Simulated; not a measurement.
A nucleus of charge 95.5 with 93 electrons, configuration [Rn] 5f7. Calculated with a radial shooting solver on a logarithmic mesh with Libxc functionals: Dirac Kohn-Sham, BLYP, spin-unpolarised, spherical densities, finite nucleus; open shells fill j = l - 1/2 first; Fermi nuclear charge, rms radius 5.9048 fm.

Unscreened Slater integrals over Kohn-Sham orbitals (hartree). Large and small components are both included.

integral           value
F0(5f7/2,5f7/2)  0.71070
F2(5f7/2,5f7/2)  0.34710
F4(5f7/2,5f7/2)  0.22445
F6(5f7/2,5f7/2)  0.16398
F0(5f7/2,5f5/2)  0.72125
F2(5f7/2,5f5/2)  0.35267
F4(5f7/2,5f5/2)  0.22824
G2(5f7/2,5f5/2)  0.35221
G4(5f7/2,5f5/2)  0.22800
G6(5f7/2,5f5/2)  0.16666
F0(5f7/2,6p3/2)  0.57123
F2(5f7/2,6p3/2)  0.25269
G2(5f7/2,6p3/2)  0.17081
G4(5f7/2,6p3/2)  0.12487
F0(5f7/2,6p1/2)  0.63236
G4(5f7/2,6p1/2)  0.16408
F0(5f5/2,5f5/2)  0.73224
F2(5f5/2,5f5/2)  0.35877
F4(5f5/2,5f5/2)  0.23244
F0(5f5/2,6p3/2)  0.57617
F2(5f5/2,6p3/2)  0.25097
G2(5f5/2,6p3/2)  0.16450
G4(5f5/2,6p3/2)  0.12105
F0(5f5/2,6p1/2)  0.63914
G2(5f5/2,6p1/2)  0.22431
F0(6p3/2,6p3/2)  0.50925
F2(6p3/2,6p3/2)  0.27845
F0(6p3/2,6p1/2)  0.54392
G2(6p3/2,6p1/2)  0.27704
F0(6p1/2,6p1/2)  0.59043

Timing: the calculation behind this took 0.14 s on one thread (processor not recorded).
